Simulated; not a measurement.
The numbers below are computed, except where a source is named.
Ionisation of Es2+, [Rn] 5f11, to Es3+, [Rn] 5f10, under several functionals. Scalar-relativistic Kohn-Sham, spin-polarised, spherical densities, point nucleus; open shells are filled with parallel spins first (spin-orbit coupling, left out, can overturn this in heavy ions); a radial shooting solver on a logarithmic mesh with Libxc functionals.

| functional | E(Es2+) (hartree) | Exc (hartree) | IE (eV) | -e(HOMO) (eV) | <r> HOMO (bohr) | IE error (eV) |
|---|---|---|---|---|---|---|
| PBEsol | -33822.4727 | -532.4629 | 25.263 | 18.134 | 1.154 | +2.563 |
| HCTH/407 | -33847.0507 | -557.5828 | 25.766 | 18.575 | 1.144 | +3.066 |
| B86b exchange with PBE correlation | -33832.3633 | -542.2425 | 25.225 | 18.105 | 1.154 | +2.525 |
| LDA (Slater exchange, Perdew-Wang correlation) | -33813.9573 | -524.0639 | 25.554 | 18.420 | 1.154 | +2.854 |
| BLYP | -33831.7594 | -541.5951 | 25.044 | 17.949 | 1.158 | +2.344 |
| Wu-Cohen GGA | -33828.3968 | -538.3018 | 25.254 | 18.126 | 1.154 | +2.554 |

NIST Atomic Spectra Database: 22.7 eV (semi-empirical). Closest: BLYP. The Delta-SCF values span 0.72 eV, the total energies 33.09 hartree. The highest occupied level is 5f. Open shells are spherical and high-spin; term and fine-structure splittings are not resolved. Spin-orbit splitting is averaged out at the scalar-relativistic level.

Cost: 12 timed runs behind this took 0.48 to 0.52 s of wall time each (median 0.51 s), on one thread (processor not recorded).
